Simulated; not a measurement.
`C=[C]([GaH2])[GaH][F]` + HCl → `[F][GaH][Cl]` + `C=[CH][GaH2]` at 600 K and 1 bar (ligand exchange at a Ga–C bond).

Calculated with an electronic-structure code (gas phase, PBE0-D4/def2-TZVP geometries, no zero-point term in ΔE). CCSD(T)/CBS adds triple-zeta CCSD(T) − MP2 to the extrapolated MP2 energy (def2 sets, frozen cores). This one scheme is used for every species. For Ga outer-core shells are correlated without core-valence functions, which leaves a few kJ/mol of doubt a bond. Scalar relativity is left out up to krypton. Each species was taken in one conformer, which may not be the lowest.

| species | CCSD(T)/CBS energy (Eh) | H − E (kJ/mol) | S (J/(mol·K)) |
| --- | --- | --- | --- |
| `C=[C]([GaH2])[GaH][F]` | -4026.78419 | 210.8 | 490.4 |
| HCl | -460.38127 | 35.4 | 207.2 |
| `[F][GaH][Cl]` | -2484.20089 | 60.4 | 341.3 |
| `C=[CH][GaH2]` | -2003.00582 | 189.2 | 364.0 |

H − E and S are ideal-gas, rigid-rotor, harmonic terms from PBE0-D4/def2-TZVP, for one conformer and one mirror image of each species. 1 Eh = 2625.50 kJ/mol, R = 8.31446 J/(mol·K).

By hand: ΔE, ΔH, ΔS and ΔG.

ΔE = (-2484.20089) + (-2003.00582) − (-4026.78419) − (-460.38127) = -0.04125 Eh = -108.3 kJ/mol. Δ(H − E) = 60.4 + 189.2 − 210.8 − 35.4 = 3.4, so ΔH = -104.9 kJ/mol. ΔS = 341.3 + 364.0 − 490.4 − 207.2 = 7.7 J/(mol·K). ΔG = -104.9 − 600 × (7.7)/1000 = -109.5 kJ/mol.

By hand: the equilibrium constant, and the temperature at which ΔG would vanish if ΔH and ΔS stayed fixed.

log₁₀ K = −ΔG/(RT ln 10) = 9.5. ΔH and −TΔS have one sign here, so there is no such temperature.

The number of gas molecules stays the same, so ΔS is small and ΔH decides. A doubt of 5 kJ/mol in ΔE shifts log₁₀ K by 0.4 here. Other conformers and mirror images would add mixing entropy, several J/(mol·K) or more a flexible species. Modes under 60 cm⁻¹, often nearly free rotors, make the harmonic entropy too high. These are equilibria of isolated gas molecules and say nothing of rates. Largest T1 diagnostic: 0.014 (customary marks: 0.02 for closed shells, 0.045 for open ones).

ΔS is within the doubt of such terms, so its sign, and with it that verdict, could turn.

Wall times of runs on species here (2 to 10 atoms): PBE0-D4/def2-TZVP relaxation (4 runs), 0.65 to 23 s each on 2 to 4 threads, plus one NVIDIA H100 GPU for one of the runs; PBE0-D4/def2-TZVP vibrational analysis (4 runs), 1.5 to 59 s each on 2 to 4 threads, plus one NVIDIA H100 GPU for one of the runs. They ran on AMD EPYC 7R13 or Arm Neoverse V2 (where recorded). Some hosts and some GPUs were shared, and the program was a development build.
